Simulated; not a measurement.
An input meant for fac-Cr(NCMe)3(CO)3 (C9H9CrN3O3) (charge 0, singlet).

```yaml
crystal:
  periodic: [false, false, false]
  atoms:
    - {symbol: C, position_ang: [-0.754706, -0.764177, 2.381941]}
    - {symbol: C, position_ang: [-0.814065, -0.828539, 3.828384]}
    - {symbol: C, position_ang: [-0.793210, -0.787054, -2.626422]}
    - {symbol: C, position_ang: [2.386278, -0.755586, -0.760679]}
    - {symbol: C, position_ang: [3.832735, -0.819349, -0.820485]}
    - {symbol: C, position_ang: [-2.622004, -0.795354, -0.796279]}
    - {symbol: C, position_ang: [-0.765335, 2.386740, -0.753206]}
    - {symbol: C, position_ang: [-0.832761, 3.833120, -0.810872]}
    - {symbol: C, position_ang: [-0.789551, -2.621546, -0.802114]}
    - {symbol: Cr, position_ang: [-0.787837, -0.787395, -0.792215]}
    - {symbol: N, position_ang: [-0.743908, -0.749533, 1.217361]}
    - {symbol: N, position_ang: [1.221682, -0.742579, -0.749445]}
    - {symbol: N, position_ang: [-0.749202, 1.222163, -0.744107]}
    - {symbol: O, position_ang: [-0.803299, -0.793457, -3.790497]}
    - {symbol: O, position_ang: [-3.786054, -0.807083, -0.805604]}
    - {symbol: O, position_ang: [-0.797197, -3.785597, -0.815253]}
    - {symbol: H, position_ang: [-0.555659, -1.840754, 4.177748]}
    - {symbol: H, position_ang: [-1.830100, -0.590292, 4.180981]}
    - {symbol: H, position_ang: [-0.111482, -0.113644, 4.283968]}
    - {symbol: H, position_ang: [4.190578, -0.494003, -1.810158]}
    - {symbol: H, position_ang: [4.177204, -1.851848, -0.650867]}
    - {symbol: H, position_ang: [4.287956, -0.171065, -0.055801]}
    - {symbol: H, position_ang: [-1.852683, 4.178314, -0.578391]}
    - {symbol: H, position_ang: [-0.569103, 4.189094, -1.819420]}
    - {symbol: H, position_ang: [-0.138267, 4.289414, -0.088577]}
basis:
  gaussian: {orbitals: "6-31G*"}
magnetization: {spin_polarized: true, initial_magnetization: 1}
hamiltonian: {xc: {name: r2SCAN0}, dispersion: d3bjatm}
scf: {omitted_lower_state_checks: [starts]}
output: {forces: true}
```

```sh
$ dft run in.yaml --threads 2 --pin off --events-out ev --progress --plain --max-ram 22528MiB --backend cuda --devices 0, --max-vram 18GiB
```

Q: Predict how the program answers.

A: The program refused the input. The number of unpaired electrons doesn't fit the electron count.
```
Error: a molecule whose nuclei and cores have a total charge of 132 cannot have a net charge of 0 together with 1 unpaired electrons
```

The run behind this (25 atoms in its input) lasted 0.05 s of wall time on one NVIDIA H100 GPU, with 2 threads of AMD EPYC 7R13. The host and GPU were shared with other jobs. The program was a development build.
